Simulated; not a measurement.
Al(CN)3 (AlC₃N₃), relaxed as a singlet with RKS PBE-D4/def2-SVP, starting from the GFN2-xTB geometry. Force threshold 0.02 eV/Å.

Start:

Cartesian coordinates in Å:
```
Al 0.0001 0.0000 0.0038
C 0.3976 0.7292 -1.7798
N 0.6296 1.1456 -2.8281
C 0.4963 1.0204 1.6117
N 0.7846 1.6204 2.5514
C -0.8919 -1.7476 0.1715
N -1.4163 -2.7680 0.2694
```

| step | energy (eV) | largest force component (eV/Å) | SCF passes |
| --- | --- | --- | --- |
| 1 | -14156.3420 | 3.678 | 17 |
| 2 | -14156.4988 | 0.141 | 19 |
| 3 | -14156.5051 | 0.022 | 21 |
| 4 | -14156.5051 | 0.007 | 13 |

Force components are those of the run's own axes.

End:

```
atom   x (Å)   y (Å)   z (Å)
 Al1   0.001   0.001   0.001
  C2   0.388   0.710  -1.738
  N3   0.625   1.139  -2.807
  C4   0.482   0.992   1.571
  N5   0.776   1.602   2.532
  C6  -0.869  -1.701   0.169
  N7  -1.403  -2.743   0.272
```

By distances, no bond broke or formed. The bond that changes most is Al1–C6, from 1.97 to 1.92 Å (atoms count from 1).

No frequencies were taken in this run, so the end may be a saddle point.

It took 2.6 s on 4 threads of Arm Neoverse V1 on a shared host.
